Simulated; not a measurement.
Reactions of C2H6BrNSi, SMILES `C[Si]1(Br)CN1`.

Computed with an electronic-structure code on PBE0-D4/def2-TZVP structures; ΔE is electronic, products minus reactants. CCSD(T)/CBS is the MP2 limit (def2-TZVPP, def2-QZVPP) plus CCSD(T) − MP2 in def2-TZVPP, frozen cores. This one scheme is used for every species, atoms too. For atomizations the MP2-based limit and the directly extrapolated one differ by several kJ/mol either way, and by 10 to 25 for some Ge, Se and Sn compounds, so smaller differences from it don't rank the levels. DFT in def2-TZVPP. No spin–orbit coupling; open shells (•) take unrestricted orbitals. Spin–orbit coupling would lower the free atoms: a little for C, Si; clearly for Br. Bonds to Br are less sure, by a few kJ/mol each and by 10 to 20 or more in all where they break to atoms, as the def2 sets lack core-valence functions. Scalar relativity is left out up to krypton. Each species was taken in one conformer, which may not be the lowest.

```csv
reaction,CCSD(T)/CBS(def2) (kcal/mol)
`C[Si]1(Br)CN1` → `CN(C)[Si]Br`,-1.9
`C[Si]1(Br)CN1` + HCl → `C[Si]1(Cl)CN1` + HBr,?
`C[Si]1(Br)CN1` + H₂ → `C[SiH]1CN1` + HBr,20.4
`C[Si]1(Br)CN1` + `F[SiH]1BC1` → `C[Si]1(F)CN1` + `Br[SiH]1BC1`,-5.8
`C[Si]1(Br)CN1` → Br• + 2 C• + 6 H• + N• + Si•,?
`C[Si]1(Br)CN1` → `N=C[SiH2]CBr`,38.7
`C[Si]1(Br)CN1` + H–F → `C[Si]1(F)CN1` + HBr,-9.2
`C[Si]1(Br)CN1` + `O[SiH2]B(F)Cl` → `C[Si]1(Cl)CN1` + `O[SiH2]B(F)Br`,?
`C[Si]1(Br)CN1` + `FBB[SiH3]` → `C[SiH]1CN1` + `FBB([SiH3])Br`,3.4
`C[Si]1(Br)CN1` → `C=C(Br)N[SiH3]`,28.1
```

**Question.** Fill in the missing values. (An estimate is asked.)

**Answer.** The calculation gave: `C[Si]1(Br)CN1` + HCl → `C[Si]1(Cl)CN1` + HBr: -0.2 kcal/mol; `C[Si]1(Br)CN1` → Br• + 2 C• + 6 H• + N• + Si•: +956.1 kcal/mol; `C[Si]1(Br)CN1` + `O[SiH2]B(F)Cl` → `C[Si]1(Cl)CN1` + `O[SiH2]B(F)Br`: +1.3 kcal/mol.

Largest T1 diagnostic: 0.014, for `FBB[SiH3]`.

Wall times of runs on species here (2 to 11 atoms): CCSD(T)/def2-QZVPP single point (4 runs), 0.15 to 6.5 s each on 2 threads; MP2/def2-QZVPP single point (13 runs), 17 to 49 s each on 2 to 4 threads; PBE0-D4/def2-TZVP relaxation (17 runs), 0.15 s to 1.8 min each on 2 to 4 threads; CCSD(T)/def2-TZVPP single point (17 runs), 0.1 s to 6.5 min each on 2 to 4 threads. They ran on various AMD EPYC and Arm Neoverse processors (where recorded). Some hosts were shared with other jobs. The program was a development build.
